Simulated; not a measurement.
# A barrier at the coupled-cluster level

Start structure (CH$_{4}$OSSi, closed shell), relaxed at PBE0-D4/def2-TZVP:

```
8
angstrom
H -0.7969 -0.9283 -2.1430
O -0.0722 -0.6526 -1.5550
C -0.6130 -0.2197 -0.4181
Si 0.6785 0.3848 0.8404
S -2.2128 -0.1931 -0.1420
H 1.6905 -0.6842 1.0355
H 1.3378 1.5895 0.2753
H -0.0117 0.7036 2.1069
```

The step: CH₄OSSi ([OH][C]([SiH3])[S]) → CH₄OSSi ([O][C]([SiH3])[SH]); bonds formed: H1–S5; bonds broken: H1–O2. Computed with an electronic-structure code (basis: def2-TZVPP and def2-QZVPP); correlated methods freeze the cores. Extrapolation: Hartree–Fock as exp(−7.88 √X), correlation as X^−2.97. Energies below are by CCSD(T) at an estimated basis limit (MP2 extrapolated from triple and quadruple zeta, plus CCSD(T) − MP2 in triple zeta).

(1) What are the electronic barrier and the energy of the step, from the start structure to the end structure? (An estimate is asked for; the value comes from the calculation.)

The T1 diagnostic stays at or below 0.022.

## Answers

(1) The calculation gives: Barrier 1.299 eV; step energy 0.015 eV (uphill); reverse barrier, their difference, 1.284 eV. Barrier and step energy count from the start structure, the reverse barrier from the end structure.

The saddle point: One imaginary mode of 1708i cm⁻¹.
| pair | start (Å) | saddle (Å) | end (Å) |
| --- | --- | --- | --- |
| H1–S5 | 2.56 | 1.64 | 1.35 |
| H1–O2 | 0.97 | 1.36 | 2.59 |

Zero-point energy (harmonic, PBE0-D4): ZPE is 1.266 eV at the start and 1.106 eV at the saddle, so the barrier goes from 1.299 to 1.139 eV.

Labels in which every atom is bracketed show which atoms are joined, not bond orders.

For scale, one of the runs: CCSD(T)/def2-TZVPP, 202 basis functions, launched by `dft run in.yaml --threads 4 --pin off --events-out ev --progress --plain --max-ram 9574MiB`. The run took 59 s on 4 CPU threads of an Arm Neoverse N1 (shared host), with 2.4 GiB of host memory at its peak.
